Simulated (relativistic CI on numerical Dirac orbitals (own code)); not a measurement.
Line list: Electric-dipole lines, Bk57+

Computed by Dirac-Coulomb-Breit CI, KLI orbitals optimised for each configuration, a model potential for QED, unscaled Slater integrals (own radial code, finite nucleus).

Configuration list (outside the closed core [Ar] 3d10): 4s2 4p6 4d4, 4s2 4p6 4d3 4f, 4s2 4p5 4d5, 4s 4p6 4d5, 4s 4p6 4d4 4f, 4s2 4p6 4d3 5s, 4s2 4p6 4d3 5d, 4s2 4p6 4d3 5g, 4p6 4d6, 4p5 4d7, 4s2 4p6 4d2 5s2, 4s2 4p6 4d 4f 5s2, 4s 4p6 4d2 4f 5s2, 4s2 4p6 4d 5s2 5d. Double excitations out of closed p, d and f shells are left out; levels of such configurations are missing from the list, as are those of other unlisted configurations, and high levels can miss mixing partners.

| λ vac (Å) | Lower | Upper | A (s⁻¹) | gf | Branching (%) |
| --- | --- | --- | --- | --- | --- |
| 29.589 | 4s2 4p6 4d4 3F_4 [3] | 4s2 4p6 4d3 4f 3F°_4 [173] | 1.29e+12 | 1.53e+00 | 26.6 |
| 29.622 | 4s2 4p6 4d4 3P_0 [1] | 4s2 4p5 4d5 3D°_1 [67] | 3.77e+12 | 1.49e+00 | 94.8 |
| 29.788 | 4s2 4p6 4d4 5D_1 [2] | 4s2 4p6 4d3 4f 3D°_2 [145] | 3.18e+12 | 2.11e+00 | 50.3 |
| 29.794 | 4s2 4p6 4d4 3F_4 [3] | 4s2 4p5 4d5 3H°_4 [167] | 2.13e+12 | 2.55e+00 | 54.2 |
| 29.858 | 4s2 4p6 4d4 5D_1 [2] | 4s2 4p5 4d5 5P°_1 [142] | 5.74e+12 | 2.30e+00 | 97.2 |
| 29.866 | 4s2 4p6 4d4 3F_3 [5] | 4s2 4p6 4d3 4f 3F°_4 [173] | 3.17e+12 | 3.81e+00 | 65.2 |
| 29.871 | 4s2 4p6 4d4 5D_2 [4] | 4s2 4p6 4d3 4f 3D°_2 [169] | 3.42e+12 | 2.29e+00 | 58.9 |
| 29.885 | 4s2 4p6 4d4 3P_0 [1] | 4s2 4p6 4d3 4f 3D°_1 [65] | 4.13e+12 | 1.66e+00 | 95.5 |
| 29.943 | 4s2 4p6 4d4 3F_3 [5] | 4s2 4p5 4d5 3G°_3 [170] | 2.97e+12 | 2.79e+00 | 62.3 |
| 30.020 | 4s2 4p6 4d4 5D_2 [4] | 4s2 4p6 4d3 4f 3P°_1 [165] | 6.63e+12 | 2.69e+00 | 98.2 |
| 30.064 | 4s2 4p6 4d4 3F_4 [3] | 4s2 4p6 4d3 4f 3H°_5 [160] | 4.53e+12 | 6.75e+00 | 95.0 |
| 30.074 | 4s2 4p6 4d4 3F_3 [5] | 4s2 4p5 4d5 3H°_4 [167] | 1.34e+12 | 1.64e+00 | 34.1 |
| 30.095 | 4s2 4p6 4d4 3F_4 [3] | 4s2 4p6 4d3 4f 3H°_4 [158] | 1.14e+12 | 1.40e+00 | 71.5 |
| 30.265 | 4s2 4p6 4d4 3F_4 [3] | 4s2 4p6 4d3 4f 3F°_4 [149] | 2.36e+12 | 2.92e+00 | 62.5 |
| 30.282 | 4s2 4p6 4d4 3F_4 [3] | 4s2 4p5 4d5 5F°_5 [147] | 1.31e+12 | 1.98e+00 | 76.4 |
| 30.554 | 4s2 4p6 4d4 3F_3 [5] | 4s2 4p6 4d3 4f 3F°_4 [149] | 1.31e+12 | 1.64e+00 | 34.5 |
| 30.637 | 4s2 4p6 4d4 3F_3 [5] | 4s2 4p6 4d3 4f 3D°_2 [145] | 2.33e+12 | 1.64e+00 | 36.8 |
| 30.673 | 4s2 4p6 4d4 5D_2 [4] | 4s2 4p6 4d3 4f 1F°_3 [139] | 1.63e+12 | 1.61e+00 | 54.6 |
| 32.713 | 4s2 4p6 4d4 3F_4 [3] | 4s2 4p6 4d3 4f 3D°_3 [94] | 1.10e+12 | 1.24e+00 | 67.4 |
| 34.472 | 4s2 4p6 4d4 1I_6 [11] | 4s2 4p5 4d5 3G°_5 [200] | 1.50e+12 | 2.95e+00 | 70.5 |

Terms are leading LS components. Brackets give the number of a level in order of energy, since labels repeat. The list gives strong lines, with weight on those to low levels, without lines whose two gauges differ by over a factor of 2.5, among the lowest 200 of 2007 levels, so that lines to higher ones, which can be the strongest, are missing. Levels whose partners in the same complex of configurations lie outside the list can be far off, and so can their lines. Rates are taken at the computed energies, electric ones in the length gauge.

At this charge energies of transitions that change n are usually good to better than 1 %, and those within a shell (Δn = 0) to a few per cent.

LS names give the leading component of a level, which can be under half, so a name can repeat, a term be missing and a line seem to break the LS rules.

Cost: the run behind this needed 1.6 s (wall time) on one thread of Arm Neoverse V1. The host was shared, so the time is rough.
